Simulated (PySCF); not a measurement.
Species: Si(NCS)4, C₄N₄S₄Si.
SMILES: `S=C=N[Si](N=C=S)(N=C=S)N=C=S`

The closed-shell ground state was solved at several levels (PySCF, density fitting, gas phase, non-relativistic). Isolated species at its PBE0-D3(BJ)/def2-SVP geometry, gas phase. The dipole stays under 0.02 D at every level.

| level | basis functions | total energy (Eh) | HOMO (eV) | LUMO (eV) | gap (eV) |
| --- | --- | --- | --- | --- | --- |
| KT2/pcSseg-1 | 256 | -2275.1155 | -6.84 | -2.61 | 4.23 |
| wB97X-D/def2-SVPD | 292 | -2252.8277 | -9.70 | -0.21 | 9.49 |

Q: Estimate the row for PBE0/pcSseg-1, a basis of 256 functions; the other rows only guide the guess.

A: Total energy -2252.6155 Eh, HOMO -7.92 eV, LUMO -1.81 eV, gap 6.11 eV.

Q: Over all these levels, which gives the widest orbital gap and which the narrowest?

A: wB97X-D/def2-SVPD (range-separated hybrid) has the widest, 9.49 eV, and KT2/pcSseg-1 (GGA) the narrowest, 4.23 eV. Functional and basis both differ between the two, so the spread mixes both effects.

The pairwise dispersion term of wB97X-D wasn't added to the energies; at a given geometry it leaves orbitals and properties as they are.

Wall time of the runs with 13 atoms in the input: KT2/pcSseg-1 NMR shielding, 25 s; PBE0/pcSseg-1 NMR shielding, 35 s; TDDFT wB97X-D/def2-SVPD, 52 s. They ran on 2 threads of AMD EPYC 9R45. Each time covers all that its run computed. The hosts were shared with other jobs, which can slow a run.
